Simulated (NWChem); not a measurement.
# AlH$_{3}$SOF$_{2}$; SMILES of its parts S.[OH][Al]([F])[F]

```xyz
8

Al     0.0132    -0.6503    -0.0377
F     -0.0760    -1.3315     1.4796
F     -1.3780    -0.7483    -0.9575
O      1.5204    -0.5507    -0.8381
H      2.1470    -1.2709    -0.9154
S     -0.0821     1.8136     0.2915
H      0.9456     1.8856    -0.5883
H     -1.0285     1.9455    -0.6663
```
Atoms are numbered in this order, from 1.

Program: NWChem. Geometry: optimised at PBE0/def2-SVP. Level M06-L/def2-SVP: energy and gradient on several grids; changes count from the extra-fine grid, which is no exact limit either.

```csv
grid,size of the energy change (μHa),largest change of a gradient component (μHa/bohr),"time, medium = 1 (rough)"
xcoarse,30000,4000,about 1
coarse,1000,1000,about 1
medium,100,300,about 1
fine,< 10,100,about 1
xfine,< 10,< 30,2
```
